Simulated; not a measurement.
Species: the xenon ion Xe2+. Configuration: [Kr] 4d10 5p4 6p2 (not the ground configuration).

Method: Dirac Kohn-Sham, PBE, spin-unpolarised, spherical densities, point nucleus; open shells fill j = l - 1/2 first; computed with a radial shooting solver on a logarithmic mesh with Libxc functionals.

Energy parts (hartree):
total: -7446.56548
kinetic: 7911.71737
electron-nucleus: -18043.16736
Hartree: 2870.82155
exchange-correlation: -185.93704

Orbitals (lengths in bohr, moments of r in powers of bohr):
orbital  occ.  eigenvalue (hartree)      <r^2>      <r>   <1/r>
1s1/2       2             -1263.568  0.0009636  0.02665   58.12
2s1/2       2             -197.6884    0.01543   0.1142   13.59
2p1/2       2             -185.8020    0.01139  0.09620   13.57
2p3/2       4             -173.8714    0.01267   0.1020   12.47
3s1/2       2             -41.47854     0.1072   0.3060   4.860
3p1/2       2             -36.53999     0.1019   0.2962   4.770
3p3/2       4             -34.27358     0.1099   0.3078   4.499
3d3/2       4             -25.58784    0.09193   0.2787   4.355
3d5/2       6             -25.10887    0.09423   0.2824   4.286
4s1/2       2              -8.54201     0.5788   0.7159   1.969
4p1/2       2              -6.79205     0.6310   0.7445   1.861
4p3/2       4              -6.33861     0.6781   0.7719   1.774
4d3/2       4              -3.50289     0.8659   0.8626   1.537
4d5/2       6              -3.42888     0.8865   0.8729   1.516
5s1/2       0              -1.81827      3.274    1.711  0.7713
5p1/2       2              -1.35534      4.092    1.908  0.6853
5p3/2       2              -1.28701      4.379    1.974  0.6589
5d3/2       0              -0.66004      8.132    2.671  0.4830
5d5/2       0              -0.65227      8.296    2.698  0.4779
6p1/2       2              -0.45370      20.79    4.328  0.2964
6p3/2       0              -0.43951      21.81    4.433  0.2888

The highest occupied level is 6p1/2 at -12.346 eV. The configuration is held as typed, so some empty levels lie below it. The density falls to 0.001 e/bohr^3 at r = 5.46 bohr. Summed over all electrons, <r^2> = 74.33 bohr^2, which gives a Langevin (diamagnetic) susceptibility term of -58.9 x 10^-6 cm^3/mol.

Cost: the run behind this needed 0.19 s on one thread (processor not recorded).
